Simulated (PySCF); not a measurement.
# Shieldings and the share of exact exchange

Molecule: SMILES [NH2][GeH2][S][SiH3], GeH₇NSSi.

Molfile (atoms numbered from 1):
```
GeH7NSSi
     RDKit          3D

 11 10  0  0  0  0  0  0  0  0999 V2000
   -1.2565    0.5522   -0.7806 N   0  0  0  0  0  0  0  0  0  0  0  0
   -1.1794   -0.6657    0.5835 Ge  0  0  0  0  0  4  0  0  0  0  0  0
    0.7673   -0.2949    1.6021 S   0  0  0  0  0  0  0  0  0  0  0  0
    1.8858    0.2172   -0.1682 Si  0  0  0  0  0  4  0  0  0  0  0  0
   -1.4928    1.5073   -0.5286 H   0  0  0  0  0  0  0  0  0  0  0  0
   -1.7813    0.2702   -1.6032 H   0  0  0  0  0  0  0  0  0  0  0  0
   -2.2569   -0.5304    1.6777 H   0  0  0  0  0  0  0  0  0  0  0  0
   -1.2179   -2.0493   -0.0871 H   0  0  0  0  0  0  0  0  0  0  0  0
    1.6011   -0.7289   -1.2868 H   0  0  0  0  0  0  0  0  0  0  0  0
    3.3161    0.0744    0.2384 H   0  0  0  0  0  0  0  0  0  0  0  0
    1.6627    1.6213   -0.6154 H   0  0  0  0  0  0  0  0  0  0  0  0
  1  2  1  0
  2  3  1  0
  3  4  1  0
  1  5  1  0
  1  6  1  0
  2  7  1  0
  2  8  1  0
  4  9  1  0
  4 10  1  0
  4 11  1  0
M  END
```

GIAO shieldings (ppm, equivalent atoms averaged) in PySCF 2.14 on the PBE0-D3(BJ)/def2-SVP geometry, basis pcSseg-2, gas phase, non-relativistic:

| functional | exact exchange (%) | σ(N1) | σ(Ge2) | σ(S3) | σ(Si4) |
| --- | --- | --- | --- | --- | --- |
| BLYP | 0 | 232.0 | 1265.3 | 714.0 | 370.3 |
| BP86 | 0 | 236.2 | 1281.2 | 736.7 | 381.1 |
| PBE | 0 | 237.0 | 1292.9 | 742.0 | 383.5 |
| B3LYP | 20 | 239.8 | 1320.3 | 747.0 | 382.0 |
| PBE0 | 25 | 245.8 | 1360.5 | 779.5 | 397.5 |
| mPW1PW91 | 25 | 244.8 | 1353.9 | 775.7 | 395.6 |
| HF | 100 | 261.0 | 1532.6 | 845.3 | 434.4 |

Q: Fit each shielding as a line in the percentage of exact exchange.

A: σ(N1) = 236.0 + 0.26 x (rms 2.3 ppm); σ(Ge2) = 1282.2 + 2.54 x (rms 11.1 ppm); σ(S3) = 734.9 + 1.15 x (rms 12.1 ppm); σ(Si4) = 378.3 + 0.57 x (rms 5.2 ppm). The functionals also differ in their semilocal parts, which the line can't hold; Hartree–Fock has no correlation at all.

Q: What does the line predict for BHandHLYP (50 %), and what does the run give?

A: σ(N1): 249.0 predicted, 249.1 computed; σ(Ge2): 1409.2 predicted, 1401.8 computed; σ(S3): 792.4 predicted, 787.1 computed; σ(Si4): 406.8 predicted, 400.0 computed ppm.

Time and hardware: 8 timed runs behind this (inputs of 11 atoms) took 18 to 73 s of wall time each (median 33 s), on one thread of AMD EPYC 9R45 or Arm Neoverse V1. For example: HF/pcSseg-2 NMR shielding, 18 s; B3LYP/pcSseg-2 NMR shielding, 25 s; BP86/pcSseg-2 NMR shielding, 33 s; PBE/pcSseg-2 NMR shielding, 33 s; BHandHLYP/pcSseg-2 NMR shielding, 71 s; PBE0/pcSseg-2 NMR shielding, 73 s. This isn't a like-for-like benchmark. The hosts were shared with other jobs, which can slow a run.
